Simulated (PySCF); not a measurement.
Ranking problems on computed properties.

Each SMILES stands for a single optimised conformer of the isolated species, non-relativistic unless stated; the electronic structure was computed with PySCF and density fitting.

The conformers computed, where there is a choice (atom-mapped SMILES and torsion angles):
- `[CH3:1][S:2][SiH2:3][P:4]([SiH3:5])[SiH3:6]`: C1–S2–Si3–P4 -41°, S2–Si3–P4–Si5 -169°
- `[CH3:1]/[CH:2]=[CH:3]\[CH2:4][OH:5]`: C2–C3–C4–O5 -167°, H–O5–C4–C3 56°
- `[CH3:1][CH2:2][C:3]([CH3:4])=[O:5]`: C1–C2–C3–C4 169°
- `[CH3:1][CH:2]([CH3:3])[CH:4]=[O:5]`: C1–C2–C4–O5 122°
- `[F:1][CH2:2][CH2:3][SiH2:4][F:5]`: F1–C2–C3–Si4 -55°, C2–C3–Si4–F5 -175°

Task: Rank by static isotropic polarisability, lowest first (PBE0/def2-SVPD at GFN2-xTB geometries).
A. `CCC(C)=O`
B. `O=S1(=O)C=C(Cl)C(Cl)=C1`
C. `CS[SiH2]P([SiH3])[SiH3]`
D. `C/C=C\CO`
E. `C[C@@H]1CCS1(=O)=O`
F. `C1COCC1`

Result: F (50.4 au), A (52.4 au), D (55.5 au), E (71.2 au), B (97.3 au), C (145.5 au).

Task: By how much do the two ends of that ranking differ?

Result: By 95.1 au, between `CS[SiH2]P([SiH3])[SiH3]` and `C1CCOC1`.

Task: Rank by lowest triplet excitation (Tamm–Dancoff), highest first (TDA PBE0/def2-SVPD at GFN2-xTB geometries).
A. `CC(C)C=O`
B. `CCC(C)=O`
C. `O=S1(=O)C=C(Cl)C(Cl)=C1`
D. `C/C=C\CO`
E. `FCC[SiH2]F`
F. `CS[SiH2]P([SiH3])[SiH3]`
G. `C1CCOC1`

Result: E (7.14 eV), G (6.49 eV), F (4.82 eV), D (4.28 eV), B (3.93 eV), A (3.64 eV), C (2.57 eV).

Task: Give the two extremes of that set in kJ/mol.

Result: `O=S1(=O)C=C(Cl)C(Cl)=C1`: 248 kJ/mol; `FCC[SiH2]F`: 689 kJ/mol.

Task: Rank by HOMO energy, lowest first (PBE0/def2-SVPD at GFN2-xTB geometries).
A. `CC(C)C=O`
B. `O=S1(=O)C=C(Cl)C(Cl)=C1`
C. `C1CCOC1`
D. `CCC(C)=O`
E. `S([SiH2]P([SiH3])[SiH3])C`
F. `FCC[SiH2]F`
G. `C[C@@H]1CCS1(=O)=O`

Result: F (-8.94 eV), G (-8.26 eV), B (-7.99 eV), A (-7.38 eV), D (-7.27 eV), C (-7.07 eV), E (-6.81 eV).

Task: Rank by dipole moment, highest first (PBE0/def2-SVPD at GFN2-xTB geometries).
A. `C1CCOC1`
B. `C[C@@H]1CCS1(=O)=O`
C. `C(C)C(=O)C`
D. `O=S1(=O)C=C(Cl)C(Cl)=C1`
E. `CC1COC1`

Result: B (5.12 D), D (3.17 D), C (2.95 D), E (2.07 D), A (1.85 D).

Task: By how much do the two ends of that ranking differ?

Result: By 3.27 D, between `C[C@@H]1CCS1(=O)=O` and `C1CCOC1`.

Task: Rank by HOMO–LUMO gap, lowest first (PBE0/def2-SVPD at GFN2-xTB geometries).
A. `CS[SiH2]P([SiH3])[SiH3]`
B. `C[C@@H]1CCS1(=O)=O`
C. `CCC(C)=O`
D. `C/C=C\CO`

Result: A (6.36 eV), C (6.88 eV), D (7.39 eV), B (8.55 eV).

Task: Give the two extremes of that set in kcal/mol.

Result: `CS[SiH2]P([SiH3])[SiH3]`: 147 kcal/mol; `C[C@@H]1CCS1(=O)=O`: 197 kcal/mol.

Task: Rank by smallest rotational constant, highest first (GFN2-xTB).
A. `FCC[SiH2]F`
B. `CC(C)C=O`
C. `FC1=C([SiH3])N=NS1`
D. `C[C@@H]1CCS1(=O)=O`
E. `C/C=C\CO`
F. `CC1COC1`
G. `CS[SiH2]P([SiH3])[SiH3]`

Result: F (3.636 GHz), B (2.844 GHz), E (2.221 GHz), D (1.831 GHz), A (1.667 GHz), C (1.023 GHz), G (0.620 GHz).

Task: Give the two extremes of that set in cm⁻¹.

Result: `CS[SiH2]P([SiH3])[SiH3]`: 0.0207 cm⁻¹; `CC1COC1`: 0.1213 cm⁻¹.

Time and hardware: 10 timed runs behind this (inputs of 10 to 17 atoms) needed 13 s to 1.8 min of wall time each (median 23 s), on one thread of various Arm Neoverse and Intel Xeon processors (where recorded). Some hosts were shared with other jobs.
